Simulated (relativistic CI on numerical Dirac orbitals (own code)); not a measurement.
# Lr⁹⁷⁺: sensitivity of the levels to the model

Base calculation: Dirac-Coulomb-Breit CI, separate exchange-only KLI orbitals for each configuration, QED by a radiative potential, unscaled Slater integrals.

Configurations in the expansion (outside the closed core 1s2): 2s²2p², 2s2p³, 2p⁴, 2s²2p3s, 2s²2p3p, 2s²2p3d, 2p³3s, 2p³3p, 2p³3d, 2s2p²3s, 2s2p²3p, 2s2p²3d, 2s²2p4s, 2s²2p4p, 2s²2p4d, 2s²2p4f. Levels of other configurations are missing.

The lowest level and the first level of each name with at least 55 % of one term (blank where a level has no safe partner in the second run):

| Level | Base (eV) | Shift (eV) |
| --- | --- | --- |
| 2s²2p² ³P0 | 0.0 | 0.0 |
| 2s²2p² ³P1 | 7099.3 | +85.5 |
| 2s²2p² ¹D2 | 7112.4 | +108.6 |
| 2s²2p² ³P2 | 14295.9 | +169.3 |
| 2s²2p² ¹S0 | 14401.2 | +143.0 |
| 2s2p³ ³D°3 | 14749.3 | +148.1 |
| 2s2p³ ³P°0 | 14878.8 | +84.6 |
| 2s2p³ ¹D°2 | 14913.5 | +124.5 |
| 2s2p³ ³P°1 | 14921.3 | +104.0 |
| 2p⁴ ³P2 | 15480.7 | +46.9 |
| 2p⁴ ¹S0 | 15587.9 | +20.4 |
| 2p⁴ ³P1 | 22637.0 | +113.6 |
| 2p⁴ ¹D2 | 22650.3 | +136.6 |
| 2s²2p3s ³P°0 | 23918.3 | +121.5 |

At this charge energies of transitions that change n are usually good to better than 1 %, and those within a shell (Δn = 0) to a few per cent.

**Question.** One thing was changed in a second run, which moved the levels as shown. Which?
A. QED terms removed
B. Breit term removed
C. one mean potential for all configurations
D. configuration mixing switched off

**Answer.** B. Breit term removed. The Breit term mainly narrows fine-structure intervals, so removing it widens them.

LS names give the leading component of a level, which can be under half, so a name can repeat, a term be missing and a line seem to break the LS rules.

Run times: of two timed runs behind this, the shorter took 0.31 s of wall time and the longer 1.1 s, on one thread (processor not recorded).
